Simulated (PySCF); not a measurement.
Electronic structure of Db⁶⁶⁺ (dubnium, charge +66) at the LDA level

Configuration: [Kr] 4d3, high-spin 4F determinant. All numbers are calculated (PySCF 2.14, the spin-free X2C one-electron Hamiltonian (Gaussian nucleus), in an even-tempered Gaussian basis (17 s from 11 bohr⁻², ratio 2.5; 14 p from 14 bohr⁻², ratio 2.5; 8 d from 14 bohr⁻², ratio 2.5; 4 f from 61 bohr⁻², ratio 2.7; 3 g from 91 bohr⁻², ratio 2.7)).

```json
{"Total energy": "-35752.19 hartree", "One-electron energy": "-41397.44 hartree", "Hartree (Coulomb) energy": "6081.12 hartree", "Exchange-correlation energy": "-435.87 hartree", "⟨S²⟩": "3.7500", "⟨L²⟩": "12.000", "Sum of ⟨r⟩": "5.288 bohr", "Sum of ⟨r²⟩": "1.123 bohr²"}
```

```tsv
shell	electrons	mean orbital energy (eV)	spread (eV)	rms radius, mean of both spins (bohr)
1s α	1	-164672.1	0	0.0123
1s β	1	-164671.9	0	0.0123
2s α	1	-35744.1	0	0.0500
2s β	1	-35738.6	0	0.0500
2p α	3	-29251.2	0	0.0491
2p β	3	-29246.2	0	0.0491
3s α	1	-12259.5	0	0.127
3s β	1	-12255.7	0	0.127
3p α	3	-10483.1	0	0.134
3p β	3	-10479.0	0	0.134
3d α	5	-9152.1	0.553	0.124
3d β	5	-9146.8	3.046	0.124
4s α	1	-5780.0	0	0.255
4s β	1	-5767.1	0	0.255
4p α	3	-5126.8	0	0.275
4p β	3	-5114.2	0	0.275
4d α	3	-4607.1	0	0.274
```

Spin-orbit coupling is strong in this species (close to jj coupling), so the high-spin LS determinant is a model state, not a physical level.

Densities and radii are taken from the X2C orbitals without a picture-change correction, which distorts them close to the nucleus.
